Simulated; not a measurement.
Molecule: C6H6N, net charge 0, doublet state. It need not be the lowest isomer of its formula. SMILES: N#CC1=[C]CCC1
Structure (B3LYP-D3(BJ)/def2-TZVP minimum search):
```
C
H 1 1.0901
H 1 1.0931 2 107.49
C 1 1.5295 2 111.91 3 -120.26
C 4 1.3242 1 108.82 2 -133.03
C 4 1.4164 5 128.00 1 177.54
N 6 1.1530 5 157.66 4 -179.93
C 5 1.4823 4 117.05 6 177.11
H 8 1.0902 5 113.45 4 132.88
H 8 1.0941 9 107.29 5 -122.24
C 1 1.5512 2 112.52 3 124.14
H 11 1.0887 1 112.33 2 -97.50
H 11 1.0896 12 107.89 1 -120.66
```
Charge 0, spin multiplicity 2.

Wanted: atomisation energy (electronic, to ground-state atoms), in eV. Cores are frozen in the correlated levels unless marked. UHF or UKS for open shells. No spin-orbit coupling. No relativistic terms. The coupled-cluster limit lacks core correlation, which all-electron functionals hold. Basis-set limits of correlation are two-point, X^-3; Hartree-Fock from the larger set.

The UHF reference is spin-contaminated (<S^2> 0.37 over the pure value in the largest basis). 

```json
[
 {"level": "PBE0/def2-SVP", "program": "unnamed code", "atomisation energy (eV)": "62.22"},
 {"level": "PBE0/def2-TZVPD", "program": "unnamed code", "atomisation energy (eV)": "61.47"},
 {"level": "LC-wPBE/def2-TZVPD", "program": "unnamed code", "atomisation energy (eV)": "[?]"},
 {"level": "CCSD(T) with core electrons/cc-pwCVTZ", "program": "unnamed code", "atomisation energy (eV)": "[?]"},
 {"level": "CCSD(T)/CBS(cc-pVTZ,cc-pVQZ)", "program": "unnamed code", "atomisation energy (eV)": "60.48"}
]
```

Task: What belongs in the gaps?

Result: 
- LC-wPBE/def2-TZVPD, atomisation energy (eV): 61.04
- CCSD(T) with core electrons/cc-pwCVTZ, atomisation energy (eV): 59.31
